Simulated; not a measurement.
Results of a calculation; reference values are marked as such.
All-electron atom: Ac31+ in [Kr] 4d10 4f12 (the NIST ground configuration). Code: a radial shooting solver on a logarithmic mesh with Libxc functionals. Model: Dirac Kohn-Sham, relativistic LDA (MacDonald-Vosko exchange, VWN5 correlation), spin-unpolarised, spherical densities, finite nucleus; open shells fill j = l - 1/2 first; Fermi nuclear charge, rms radius 5.6697 fm.

Unscreened Slater integrals over Kohn-Sham orbitals (cm^-1). Large and small components are both included.

integral          value
F0(4f7/2,4f7/2)  560580
F2(4f7/2,4f7/2)  293260
F4(4f7/2,4f7/2)  190390
F6(4f7/2,4f7/2)  138970
F0(4f7/2,4f5/2)  564010
F2(4f7/2,4f5/2)  294590
F4(4f7/2,4f5/2)  191150
G2(4f7/2,4f5/2)  292020
G4(4f7/2,4f5/2)  189560
G6(4f7/2,4f5/2)  138350
F0(4f7/2,4d5/2)  543250
F2(4f7/2,4d5/2)  271020
F4(4f7/2,4d5/2)  175920
G1(4f7/2,4d5/2)  290400
G3(4f7/2,4d5/2)  195680
G5(4f7/2,4d5/2)  142350
F0(4f7/2,4d3/2)  550930
F2(4f7/2,4d3/2)  275930
G3(4f7/2,4d3/2)  200560
G5(4f7/2,4d3/2)  145520
F0(4f5/2,4f5/2)  567540
F2(4f5/2,4f5/2)  296040
F4(4f5/2,4f5/2)  192010
F0(4f5/2,4d5/2)  546280
F2(4f5/2,4d5/2)  271250
F4(4f5/2,4d5/2)  175670
G1(4f5/2,4d5/2)  287960
G3(4f5/2,4d5/2)  194150
G5(4f5/2,4d5/2)  141250
F0(4f5/2,4d3/2)  554120
F2(4f5/2,4d3/2)  276350
G1(4f5/2,4d3/2)  299970
G3(4f5/2,4d3/2)  201030
F0(4d5/2,4d5/2)  535210
F2(4d5/2,4d5/2)  273020
F4(4d5/2,4d5/2)  184740
F0(4d5/2,4d3/2)  542200
F2(4d5/2,4d3/2)  275800
G2(4d5/2,4d3/2)  273980
G4(4d5/2,4d3/2)  185450
F0(4d3/2,4d3/2)  549580
F2(4d3/2,4d3/2)  279230

Cost: the run behind this took 0.1 s (wall time) on one thread (processor not recorded).
